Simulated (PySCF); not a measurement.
In(GeH3)(Me)2, SMILES [CH3][In]([CH3])[GeH3] (C2H9GeIn) (CAM-B3LYP/def2-SVP optimised geometry):

```
13

In    -0.726    -0.242    -2.046
Ge     0.213     1.106     0.000
H     -0.215     0.520     1.361
H      1.757     1.106     0.000
H     -0.216     2.587     0.000
C     -1.150     0.749    -3.930
H     -2.141     0.449    -4.303
H     -0.407     0.437    -4.680
H     -1.116     1.843    -3.844
C     -1.044    -2.381    -1.856
H     -1.432    -2.821    -2.785
H     -1.757    -2.587    -1.043
H     -0.098    -2.881    -1.597
```

Method: CAM-B3LYP/def2-TZVP, def2 effective core potentials past Kr (PySCF).

What are the frontier orbital energies and the dipole moment?

HOMO-2 -10.63 eV, HOMO-1 -8.60 eV, HOMO -8.04 eV, LUMO -0.69 eV, LUMO+1 0.68 eV; dipole moment 1.25 D.

On the same geometry PBE/def2-TZVP, def2 effective core potentials past Kr (PySCF) gives HOMO-2 -7.95 eV, HOMO-1 -6.17 eV, HOMO -5.84 eV, LUMO -2.22 eV, LUMO+1 -0.96 eV; dipole moment 1.32 D.
